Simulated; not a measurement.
# A relaxation, step by step

C₂H₆NSi, doublet, PBE0-D4/def2-TZVP. Settings:

```yaml
hamiltonian: {xc: pbe0, dispersion: d4}
relax: {f_tol: 0.005, max_steps: 200}
```

Start, a step off a saddle point along its unstable mode:

| atom | x (Å) | y (Å) | z (Å) |
| --- | --- | --- | --- |
| H1 | 0.0794 | 0.0539 | 0.3146 |
| C2 | 0.4962 | -0.5211 | 0.9454 |
| C3 | 0.8365 | -1.8338 | 0.3692 |
| N4 | 1.0406 | -2.8051 | -0.2092 |
| Si5 | -0.7988 | 1.2831 | -0.9570 |
| H6 | 1.4567 | -0.1019 | 1.3768 |
| H7 | -0.1383 | -0.7275 | 1.8611 |
| H8 | -0.4397 | 2.6643 | -0.5525 |
| H9 | -0.2748 | 0.9452 | -2.3008 |
| H10 | -2.2577 | 1.0428 | -0.8475 |

| step | energy less the last (meV) | largest force component (eV/Å) |
| --- | --- | --- |
| 1 | 1201.4 | 7.499 |
| 4 | 60.7 | 0.159 |
| 7 | 41.6 | 0.036 |
| 10 | 40.4 | 0.178 |
| 13 (rejected trial) | 39.3 | 0.704 |
| 16 (rejected trial) | 34.4 | 0.395 |
| 19 | 27.3 | 0.128 |
| 22 | 15.7 | 0.470 |
| 25 | 2.9 | 0.068 |
| 28 | 1.0 | 0.077 |
| 31 | 0.4 | 0.036 |
| 34 | 0.3 | 0.032 |
| 37 | 0.1 | 0.008 |
| 40 | 0.0 | 0.004 |
| 43 | 0.0 | 0.005 |
| 46 | 0.0 | 0.005 |
| 48 | 0.0 | 0.002 |

Step 34, positions (Å) and forces (eV/Å):

```csv
atom,x,y,z,Fx,Fy,Fz
H1,0.672,0.200,1.637,0.004,-0.032,-0.003
C2,0.849,-0.876,1.577,0.010,0.012,0.009
C3,0.453,-1.362,0.271,0.004,0.002,0.003
N4,0.135,-1.740,-0.767,0.000,0.003,0.006
Si5,-0.897,1.511,-1.423,-0.011,-0.010,-0.021
H6,1.911,-1.070,1.743,-0.030,0.005,-0.004
H7,0.270,-1.376,2.355,0.012,0.011,-0.011
H8,-1.238,2.955,-1.541,0.003,0.001,0.005
H9,-0.029,1.074,-2.543,-0.004,0.003,0.013
H10,-2.126,0.685,-1.309,0.012,0.006,0.002
```

Step 37, positions (Å) and forces (eV/Å):

| atom | x | y | z | Fx | Fy | Fz |
| --- | --- | --- | --- | --- | --- | --- |
| H1 | 0.697 | 0.209 | 1.613 | 0.000 | 0.002 | -0.001 |
| C2 | 0.854 | -0.870 | 1.570 | -0.006 | 0.003 | -0.001 |
| C3 | 0.444 | -1.369 | 0.273 | -0.003 | -0.004 | -0.003 |
| N4 | 0.116 | -1.757 | -0.758 | 0.001 | 0.003 | 0.004 |
| Si5 | -0.908 | 1.502 | -1.415 | -0.005 | -0.003 | 0.002 |
| H6 | 1.911 | -1.082 | 1.737 | 0.006 | -0.002 | 0.002 |
| H7 | 0.268 | -1.345 | 2.358 | 0.001 | -0.001 | -0.001 |
| H8 | -1.245 | 2.949 | -1.511 | -0.001 | -0.003 | -0.001 |
| H9 | 0.000 | 1.090 | -2.513 | -0.002 | 0.001 | 0.001 |
| H10 | -2.137 | 0.672 | -1.355 | 0.008 | 0.006 | -0.002 |

Step 46, positions (Å) and forces (eV/Å):

```json
{"atom": "H1", "x": "0.692", "y": "0.206", "z": "1.621", "Fx": "0.001", "Fy": "-0.005", "Fz": "0.000"}
{"atom": "C2", "x": "0.867", "y": "-0.870", "z": "1.568", "Fx": "0.000", "Fy": "0.002", "Fz": "0.005"}
{"atom": "C3", "x": "0.409", "y": "-1.374", "z": "0.290", "Fx": "0.000", "Fy": "-0.001", "Fz": "-0.001"}
{"atom": "N4", "x": "0.043", "y": "-1.765", "z": "-0.727", "Fx": "0.000", "Fy": "0.000", "Fz": "0.000"}
{"atom": "Si5", "x": "-0.925", "y": "1.501", "z": "-1.410", "Fx": "0.000", "Fy": "0.001", "Fz": "0.001"}
{"atom": "H6", "x": "1.934", "y": "-1.062", "z": "1.688", "Fx": "-0.004", "Fy": "0.001", "Fz": "0.000"}
{"atom": "H7", "x": "0.325", "y": "-1.358", "z": "2.380", "Fx": "0.003", "Fy": "0.002", "Fz": "-0.004"}
{"atom": "H8", "x": "-1.262", "y": "2.948", "z": "-1.511", "Fx": "0.000", "Fy": "-0.001", "Fz": "0.000"}
{"atom": "H9", "x": "0.064", "y": "1.110", "z": "-2.444", "Fx": "0.001", "Fy": "0.000", "Fz": "-0.001"}
{"atom": "H10", "x": "-2.148", "y": "0.664", "z": "-1.455", "Fx": "-0.001", "Fy": "0.000", "Fz": "0.000"}
```

Last step (48):

| atom | x (Å) | y (Å) | z (Å) |
| --- | --- | --- | --- |
| H1 | 0.6818 | 0.2053 | 1.6224 |
| C2 | 0.8664 | -0.8691 | 1.5669 |
| C3 | 0.4048 | -1.3757 | 0.2910 |
| N4 | 0.0359 | -1.7692 | -0.7240 |
| Si5 | -0.9236 | 1.5014 | -1.4087 |
| H6 | 1.9361 | -1.0517 | 1.6792 |
| H7 | 0.3351 | -1.3629 | 2.3819 |
| H8 | -1.2601 | 2.9479 | -1.5112 |
| H9 | 0.0704 | 1.1103 | -2.4382 |
| H10 | -2.1469 | 0.6636 | -1.4593 |

Hardware: 8 CPU threads of an Intel Xeon Platinum 8488C, shared host. Wall time about 50 s.
